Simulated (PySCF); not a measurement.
A series of related molecules.

All values: PBE0/pcSseg-1 (PySCF) at GFN2-xTB geometries, gas phase, one conformer each.

(1) Rank by HOMO energy, highest first.
A. `C=C[Si@H](C#CC)C(=C)O[SiH3]`
B. `C=C[Si@@H](CCl)C(=C)O[SiH3]`
C. `C=C[Si@H](C=O)C(=C)O[SiH3]`
D. `C=C[Si@@H](O)C(=C)O[SiH3]`

(2) Rank by LUMO energy, lowest first.
A. `C=C[Si@@H](C(=C)O[SiH3])C(F)F`
B. `C=C[Si@H](C=O)C(=C)O[SiH3]`
C. `C=C[Si@H](F)C(=C)O[SiH3]`
D. `C=C[Si@H](C#CC)C(=C)O[SiH3]`

(3) Rank by the lowest IAO charge on any atom, lowest value first.
A. `C=C[Si@H](NC)C(=C)O[SiH3]`
B. `C=C[Si@@H](CCl)C(=C)O[SiH3]`
C. `C=C[Si@@H](O)C(=C)O[SiH3]`

## Answers

(1) C (-6.65 eV), A (-7.03 eV), D (-7.17 eV), B (-7.32 eV).

(2) B (-1.43 eV), A (-0.87 eV), C (-0.67 eV), D (-0.41 eV).

(3) C (-0.792 e), A (-0.676 e), B (-0.594 e).

All values together:

| SMILES | change | formula | μ (D) | HOMO (eV) | LUMO (eV) | lowest IAO charge (e) | highest IAO charge (e) | lowest Hirshfeld charge (e) | highest Hirshfeld charge (e) |
| --- | --- | --- | --- | --- | --- | --- | --- | --- | --- |
| C=C[SiH2]C(=C)O[SiH3] | parent | C4H10OSi2 | 0.93 | -7.08 | -0.41 | -0.592 (O) | +0.864 (Si) | -0.196 (O) | +0.388 (Si) |
| C=C[Si@H](F)C(=C)O[SiH3] | H on Si replaced by F | C4H9FOSi2 | 2.03 | -7.26 | -0.67 | -0.596 (O) | +1.221 (Si) | -0.204 (F) | +0.437 (Si) |
| C=C[Si@@H](C(=C)O[SiH3])C(F)F | H on Si replaced by CHF2 | C5H10F2OSi2 | 3.20 | -7.32 | -0.87 | -0.597 (O) | +0.884 (Si) | -0.185 (O) | +0.394 (Si) |
| C=C[Si@H](C=O)C(=C)O[SiH3] | H on Si replaced by CHO | C5H10O2Si2 | 3.25 | -6.65 | -1.43 | -0.597 (O) | +0.862 (Si) | -0.215 (O) | +0.392 (Si) |
| C=C[SiH](C=C)C(=C)O[SiH3] | H on Si replaced by vinyl | C6H12OSi2 | 0.32 | -7.04 | -0.47 | -0.593 (O) | +0.904 (Si) | -0.192 (O) | +0.387 (Si) |
| C=C[Si@@H](C(=C)O[SiH3])C(Cl)Cl | H on Si replaced by CHCl2 | C5H10Cl2OSi2 | 2.67 | -7.31 | -0.73 | -0.594 (O) | +0.912 (Si) | -0.193 (O) | +0.391 (Si) |
| C=C[Si@@H](C(=C)O[SiH3])C(N)=O | H on Si replaced by CONH2 | C5H11NO2Si2 | 4.68 | -6.71 | -0.58 | -0.597 (O) | +0.856 (Si) | -0.302 (O) | +0.394 (Si) |
| C=C[Si@@H](CCl)C(=C)O[SiH3] | H on Si replaced by CH2Cl | C5H11ClOSi2 | 2.83 | -7.32 | -0.42 | -0.594 (O) | +0.916 (Si) | -0.191 (O) | +0.390 (Si) |
| C=C[Si@H](Cl)C(=C)O[SiH3] | H on Si replaced by Cl | C4H9ClOSi2 | 2.01 | -7.25 | -0.76 | -0.593 (O) | +0.941 (Si) | -0.192 (O) | +0.390 (Si) |
| C=C[Si@@H](O)C(=C)O[SiH3] | H on Si replaced by OH | C4H10O2Si2 | 1.95 | -7.17 | -0.38 | -0.792 (O) | +1.154 (Si) | -0.305 (O) | +0.414 (Si) |
| C=C[Si@H](C#CC)C(=C)O[SiH3] | H on Si replaced by propynyl | C7H12OSi2 | 1.05 | -7.03 | -0.41 | -0.588 (O) | +0.926 (Si) | -0.194 (O) | +0.386 (Si) |
| C=C[Si@H](NC)C(=C)O[SiH3] | H on Si replaced by NHCH3 | C5H13NOSi2 | 0.33 | -6.54 | -0.34 | -0.676 (N) | +1.027 (Si) | -0.247 (N) | +0.388 (Si) |

Conformers: `[CH2:1]=[CH:2][SiH2:3][C:4](=[CH2:5])[O:6][SiH3:7]` with C1–C2–Si3–C4 118°, C2–Si3–C4–C5 -1°, Si3–C4–O6–Si7 179°; `[CH2:1]=[CH:2][Si@H:3]([F:4])[C:5](=[CH2:6])[O:7][SiH3:8]` with C1–C2–Si3–F4 165°, C2–Si3–C5–C6 117°, Si3–C5–O7–Si8 169°; `[CH2:1]=[CH:2][Si@@H:3]([C:4](=[CH2:5])[O:6][SiH3:7])[CH:8]([F:9])[F:10]` with C1–C2–Si3–C4 -44°, C2–Si3–C4–C5 -114°, Si3–C4–O6–Si7 -179°, C2–Si3–C8–F9 178°; `[CH2:1]=[CH:2][Si@H:3]([CH:4]=[O:5])[C:6](=[CH2:7])[O:8][SiH3:9]` with C1–C2–Si3–C4 -127°, C2–Si3–C4–O5 123°, C2–Si3–C6–C7 -112°, Si3–C6–O8–Si9 179°; `[CH2:1]=[CH:2][SiH:3]([CH:4]=[CH2:5])[C:6](=[CH2:7])[O:8][SiH3:9]` with C1–C2–Si3–C4 1°, C2–Si3–C4–C5 104°, C2–Si3–C6–C7 -117°, Si3–C6–O8–Si9 -175°; `[CH2:1]=[CH:2][Si@@H:3]([C:4](=[CH2:5])[O:6][SiH3:7])[CH:8]([Cl:9])[Cl:10]` with C1–C2–Si3–C4 80°, C2–Si3–C4–C5 -13°, Si3–C4–O6–Si7 -175°, C2–Si3–C8–Cl9 -58°; `[CH2:1]=[CH:2][Si@@H:3]([C:4](=[CH2:5])[O:6][SiH3:7])[C:8]([NH2:9])=[O:10]` with C1–C2–Si3–C4 13°, C2–Si3–C4–C5 -107°, Si3–C4–O6–Si7 -166°, C2–Si3–C8–N9 -85°, Si3–C8–N9–H 179° and -4°; `[CH2:1]=[CH:2][Si@@H:3]([CH2:4][Cl:5])[C:6](=[CH2:7])[O:8][SiH3:9]` with C1–C2–Si3–C4 -123°, C2–Si3–C4–Cl5 -63°, C2–Si3–C6–C7 103°, Si3–C6–O8–Si9 177°; `[CH2:1]=[CH:2][Si@H:3]([Cl:4])[C:5](=[CH2:6])[O:7][SiH3:8]` with C1–C2–Si3–Cl4 -173°, C2–Si3–C5–C6 119°, Si3–C5–O7–Si8 176°; `[CH2:1]=[CH:2][Si@@H:3]([OH:4])[C:5](=[CH2:6])[O:7][SiH3:8]` with C1–C2–Si3–O4 0°, C2–Si3–O4–H 111°, C2–Si3–C5–C6 70°, Si3–C5–O7–Si8 177°; `[CH2:1]=[CH:2][Si@H:3]([C:4]#[C:5][CH3:6])[C:7](=[CH2:8])[O:9][SiH3:10]` with C1–C2–Si3–C4 -112°, C2–Si3–C7–C8 -15°, Si3–C7–O9–Si10 -176°; `[CH2:1]=[CH:2][Si@H:3]([NH:4][CH3:5])[C:6](=[CH2:7])[O:8][SiH3:9]` with C1–C2–Si3–N4 -130°, C2–Si3–N4–C5 60°, C2–Si3–C6–C7 -38°, Si3–C6–O8–Si9 -179°.

Task: Give the shifts from the parent, `C=C[SiH2]C(=C)O[SiH3]`.

Result: 
| SMILES | change in μ (D) | change in HOMO (eV) | change in LUMO (eV) |
| --- | --- | --- | --- |
| C=C[Si@H](F)C(=C)O[SiH3] | +1.10 | -0.18 | -0.26 |
| C=C[Si@@H](C(=C)O[SiH3])C(F)F | +2.27 | -0.24 | -0.46 |
| C=C[Si@H](C=O)C(=C)O[SiH3] | +2.32 | +0.43 | -1.02 |
| C=C[SiH](C=C)C(=C)O[SiH3] | -0.61 | +0.04 | -0.06 |
| C=C[Si@@H](C(=C)O[SiH3])C(Cl)Cl | +1.74 | -0.23 | -0.32 |
| C=C[Si@@H](C(=C)O[SiH3])C(N)=O | +3.75 | +0.37 | -0.17 |
| C=C[Si@@H](CCl)C(=C)O[SiH3] | +1.90 | -0.24 | -0.01 |
| C=C[Si@H](Cl)C(=C)O[SiH3] | +1.08 | -0.17 | -0.35 |
| C=C[Si@@H](O)C(=C)O[SiH3] | +1.02 | -0.09 | +0.03 |
| C=C[Si@H](C#CC)C(=C)O[SiH3] | +0.12 | +0.05 | 0.00 |
| C=C[Si@H](NC)C(=C)O[SiH3] | -0.60 | +0.54 | +0.07 |

Run times: 12 timed runs behind this (PBE0/pcSseg-1 NMR shielding; inputs of 17 to 22 atoms) took 39 to 84 s of wall time each (median 57 s), on one thread of various Arm Neoverse and Intel Xeon processors. The hosts were shared with other jobs.
